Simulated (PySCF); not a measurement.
Compound: C4H5FSe.
Z-matrix (Å and degrees, PBE0-D3(BJ)/def2-SVP geometry), rows numbered from 1:
```
F 
C   1  1.3311
C   2  1.3344  1  123.88
Se  3  1.8967  2  112.91  1  -178.29
C   4  1.9756  3   86.34  2   -12.88
C   2  1.4973  1  117.32  3  -176.06
H   3  1.0898  2  125.20  1    -0.28
H   5  1.0994  4  107.05  3   -95.57
H   5  1.0973  4  109.01  3   146.63
H   6  1.1064  2  108.88  1    77.15
H   6  1.1017  2  110.92  1   -40.25
```

Computed with core-valence-separated Tamm–Dancoff BHandHLYP/aug-pcX-1 (pcseg-1 on H, def2-SVPD on Se) in PySCF, non-relativistic, gas phase, PBE0-D3(BJ)/def2-SVP geometry. No empirical shift is added; at this level the pattern usually sits a few eV under experiment.

Problem. Give energies, oscillator strengths and core holes at the F K edge.

Solution. 
```tsv
E (eV)	f	core hole on	main final orbital
686.10	0.0198	F1	spread
686.32	0.0106	F1	LUMO+4 (30 %)
687.47	0.0103	F1	LUMO+1 (49 %)
688.03	0.0065	F1	LUMO (55 %)
688.18	0.0026	F1	LUMO+4 (38 %)
688.37	0.0016	F1	LUMO+5 (37 %)
688.44	0.0029	F1	spread
```

The first line with a tenth or more of the strongest one's intensity is at 686.10 eV (f = 0.020), with the hole on F1 (vinyl fluorine). It is also the strongest listed.

Problem. What does the C 1s absorption edge look like?

Solution. 
```tsv
E (eV)	f	core hole on	main final orbital	polarisation
283.62	0.0563	C3	LUMO+4 (33 %)	normal to the local trigonal plane
284.60	0.0527	C5	LUMO (41 %)	–
284.85	0.0366	C3	LUMO (46 %)	in the local trigonal plane
284.95	0.0690	C2	LUMO+4 (34 %)	normal to the local trigonal plane
286.07	0.0137	C6	LUMO+1 (38 %)	–
286.18	0.0121	C6	spread	–
286.31	0.0080	C6	LUMO (52 %)	–
286.51	0.0157	C5	LUMO+1 (38 %)	–
286.60	0.0198	C3	spread	in the local trigonal plane
286.93	0.0468	C5 + C6	spread (2 roots, f summed)	–
287.01	0.0014	C3	spread	mixed
287.25	0.0143	C5	spread	–
287.47	0.0321	C2	LUMO (37 %)	in the local trigonal plane
287.59	0.0027	C6	LUMO+2 (40 %)	–
287.61	0.0048	C3	LUMO+1 (30 %)	in the local trigonal plane
287.68	0.0034	C5	LUMO+4 (47 %)	–
287.79	0.0023	C6	LUMO+3 (32 %)	–
287.95	0.0040	C3	LUMO+5 (38 %)	mixed
```

The first line with a tenth or more of the strongest one's intensity is at 283.62 eV (f = 0.056), with the hole on C3 (alkene CH carbon), polarised normal to the local trigonal plane: a 1s→π* resonance. The strongest listed is at 284.95 eV (f = 0.069; C2, 1s→π*).

Roots within 0.03 eV whose holes lie on the same, on equivalent or on shared atoms are summed into one line, and the highest roots are left out, as the search may have cut off their partners. Final orbitals are the ground state's empty Kohn–Sham orbitals. A dash: too weak, shared between unlike atoms, or no plane or axis to refer to.

Problem. What length of transition dipole belongs to the line at 686.10 eV?

Solution. From f = (2/3) ΔE |μ|² in atomic units, with ΔE = 25.214 Eh and f = 0.0198: |μ| = 0.034 au = 0.09 D.

The ionisation thresholds weren't computed; near and above them a finite basis only mimics Rydberg series and continuum. The BHandHLYP/aug-pcX-1 (pcseg-1 on H, def2-SVPD on Se) calculation is non-relativistic and has no spin–orbit coupling, an omission that weighs most on selenium.

Time: 18 s wall; peak memory 0.88 GiB. Hardware: one thread, Intel Xeon Platinum 8488C (x86_64) (shared host).

One conformer stands for the species.
